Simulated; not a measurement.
CH6BClSi can be A, `B[SiH2]CCl`, or B, `BC[SiH2]Cl`.

Gas-phase electronic energies from the program, PBE0-D4/def2-TZVP geometries. CCSD(T)/CBS adds triple-zeta CCSD(T) − MP2 to the extrapolated MP2 energy (def2 sets, frozen cores). DFT in def2-TZVPP. B3LYP here is the variant with VWN-RPA as its local correlation; programs differ in this. Each species was taken in one conformer, which may not be the lowest. Close contacts that the SMILES don't draw, and that count in the energies: Cl···B 2.22 Å in `B[SiH2]CCl`.

(1) Which is lower in electronic energy at CCSD(T)/CBS, and by how much? (Estimate.)

(2) Give E(B) − E(A) in kcal/mol with ωB97M-V, HF/def2-TZVPP, CCSD(T)/def2-SVP, PBE0-D4, LDA (SPW92), CCSD(T)/def2-TZVPP, B3LYP. (Best estimate.)

(3) Does the order hold for the free energy at 298.15 K (harmonic terms from PBE0-D4)? (Estimate.)

Largest T1 diagnostic: 0.011.

Results:

(1) The calculation gave: B, by 51.6 kcal/mol.

(2) Computed: ωB97M-V -51.8, HF/def2-TZVPP -61.2, CCSD(T)/def2-SVP -51.0, PBE0-D4 -48.9, LDA (SPW92) -43.6, CCSD(T)/def2-TZVPP -51.2, B3LYP -52.4. None reverses the order clearly.

(3) The calculation gave: Yes: G(B) − G(A) = -52.1 kcal/mol, for one conformer each. Modes under 60 cm⁻¹, often nearly free rotors, make the harmonic entropy too high.

From r2SCAN to r2SCAN0 (25 % exact exchange), in def2-TZVPP and without D4, E(B) − E(A) moves by −1.4 kcal/mol. The D4 term adds +0.9 kcal/mol with B3LYP and +0.4 kcal/mol with PBE0; it sums over pairs of atoms, weighted by their polarisabilities, and B3LYP, whose exchange is more repulsive, gets the larger term.

Wall times of runs on species here (10 atoms): CCSD(T)/def2-SVP single point (2 runs), 3.5 to 3.8 s each; B97M-V/def2-TZVPP single point (2 runs), 15 to 16 s each; PBE0-D4/def2-TZVP relaxation (2 runs), 49 to 64 s each; PBE0-D4/def2-TZVP vibrational analysis (2 runs), 2.9 min each. They ran on 2 threads of Arm Neoverse V1 or Arm Neoverse V2. The hosts were shared, so the times are rough. The program was a development build.
